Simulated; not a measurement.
Cartesian coordinates (Å):
```xyz
34

Ge    -2.0610     0.6847     0.6826
Si    -0.6975    -0.6891     2.1021
Si    -0.6618     2.0677    -0.6997
Ge     0.6628    -2.0947     0.7118
Si     0.6853     0.7037    -2.0652
Ge     2.0900    -0.6780    -0.6927
Si    -3.4430    -0.7236    -0.6875
Si    -2.0830    -2.0854    -2.0439
Si    -0.7248    -3.4584    -0.6957
Ge    -0.7123    -0.6858    -3.4357
Ge     0.6906     0.6989     3.4804
Si     0.6905     3.4516     0.6425
Ge     2.0968     2.0976     2.0413
Si     3.4931     0.6986     0.6817
H     -2.9547     1.6069     1.5682
H     -1.5965    -1.5520     2.9575
H     -1.5515     2.9147    -1.5811
H      1.5709    -2.9937     1.6066
H      1.5551     1.5794    -2.9380
H      2.9506    -1.5977    -1.6131
H     -4.3371     0.1280    -1.5545
H     -4.3168    -1.5789     0.1968
H     -2.9549    -2.9532    -2.9227
H      0.1469    -4.3275    -1.5686
H     -1.5882    -4.3582     0.1540
H      0.1659    -1.5708    -4.3674
H     -1.6246     0.1997    -4.3342
H     -0.1895     1.6120     4.3835
H      1.5894    -0.1720     4.4062
H     -0.1736     4.3343     1.5092
H      1.5452     4.3382    -0.2300
H      2.9841     3.0197     2.9332
H      4.3655    -0.1651     1.5583
H      4.3880     1.5484    -0.1860
```
Charge 0, spin multiplicity 1.

Task: Give the LUMO, total energy, vertical ionisation energy (Delta-SCF), dipole moment and HOMO at the level PBE0-D3(BJ)/def2-SVP // PBE-D3(BJ)/def2-SVP run with an electronic-structure code.

Result: 
- LUMO: -1.07 eV
- total energy: -14785.4617 Ha
- vertical ionisation energy (Delta-SCF): 8.34 eV
- dipole moment: 0.08 D
- HOMO: -7.21 eV
